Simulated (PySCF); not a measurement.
An unknown gives this computed stick spectrum. Level of theory: PySCF, TDDFT CAM-B3LYP/def2-SVPD, vertical, gas phase, core orbitals frozen in the response. Geometries: GFN2-xTB, one conformer each.

```json
{"state": "S1", "E (eV)": "5.52", "f": "0.035", "main configurations (H = HOMO, L = LUMO)": "H→L (72%), H→L+1 (16%)"}
{"state": "S2", "E (eV)": "6.19", "f": "0.034", "main configurations (H = HOMO, L = LUMO)": "H→L+1 (67%), H→L (22%)"}
{"state": "S3", "E (eV)": "6.37", "f": "0.0066", "main configurations (H = HOMO, L = LUMO)": "H→L+2 (34%), H-1→L+2 (19%), H-1→L (19%)"}
{"state": "S4", "E (eV)": "6.41", "f": "0.0084", "main configurations (H = HOMO, L = LUMO)": "H-3→L (47%), H-3→L+1 (19%), H-3→L+2 (13%)"}
{"state": "S5", "E (eV)": "6.47", "f": "0.0039", "main configurations (H = HOMO, L = LUMO)": "H-1→L+1 (32%), H-1→L (28%), H-4→L (15%)"}
{"state": "S6", "E (eV)": "6.79", "f": "0.0097", "main configurations (H = HOMO, L = LUMO)": "H→L+2 (29%), H-1→L+2 (22%), H-1→L+1 (14%)"}
{"state": "S7", "E (eV)": "6.92", "f": "0.025", "main configurations (H = HOMO, L = LUMO)": "H→L+3 (74%), H→L+5 (11%)"}
{"state": "S8", "E (eV)": "7.13", "f": "0.103", "main configurations (H = HOMO, L = LUMO)": "H-2→L (34%), H-4→L (14%), H→L+4 (12%)"}
```

Triplets computed (Tamm–Dancoff): 3.70, 4.35, 5.88 eV.

Orbital energies (eV): HOMO-3 -9.76, HOMO-2 -9.13, HOMO-1 -8.76, HOMO -7.93, LUMO 0.82, LUMO+1 1.12, LUMO+2 1.34.

Problem. Which structure fits? All have the formula C5H9NSi.
A. `N(=C\C(=C)[SiH3])/C=C`
B. `C=CC(=C)/C=N/[SiH3]`
C. `C=C(C#N)[C@H](C)[SiH3]`
D. `C=C[Si@H](N)C1C=C1`

Solution. D. Its S1 lies at 5.52 eV; the nearest of the others has S1 at 5.95 eV. S1 is HOMO→LUMO (72%), HOMO→LUMO+1 (16%). Löwdin shares by element: HOMO carbon 65% or more, silicon 11% (atoms not listed hold the other 24%); LUMO carbon 64% or more (atoms not listed hold the other 36%). At the same level the other candidates give, for their lowest levels:
- `C=CC(=C)/C=N/[SiH3]`: 3.72 eV (f 0.000); 5.11 eV (f 0.274); 5.71 eV (f 0.003); 6.20 eV (f 0.156); 6.32 eV (f 0.105); T1 2.99 eV; HOMO -8.15, LUMO -0.60 eV
- `C=C/N=C/C(=C)[SiH3]`: 4.32 eV (f 0.000); 5.04 eV (f 0.857); 5.85 eV (f 0.001); 6.46 eV (f 0.016); 6.81 eV (f 0.021); T1 2.75 eV; HOMO -8.09, LUMO -0.85 eV
- `C=C(C#N)[C@H](C)[SiH3]`: 5.95 eV (f 0.271); 6.61 eV (f 0.016); 7.07 eV (f 0.043); 7.13 eV (f 0.007); 7.16 eV (f 0.012); T1 3.59 eV; HOMO -9.02, LUMO -0.38 eV

Conformer computed: `[CH2:1]=[CH:2][Si@H:3]([NH2:4])[CH:5]1[CH:6]=[CH:7]1`: C1–C2–Si3–N4 10°, C2–Si3–C5–C6 -24°, H–N4–Si3–C2 -165°, H–N4–Si3–C2 59°.

Timing: 4 timed runs behind this (TDDFT CAM-B3LYP/def2-SVPD; inputs of 16 atoms) took 48 to 91 s of wall time each, on one thread of Arm Neoverse V2 or Intel Xeon at 2.5 GHz (where recorded). Some hosts were shared, so the times are rough.
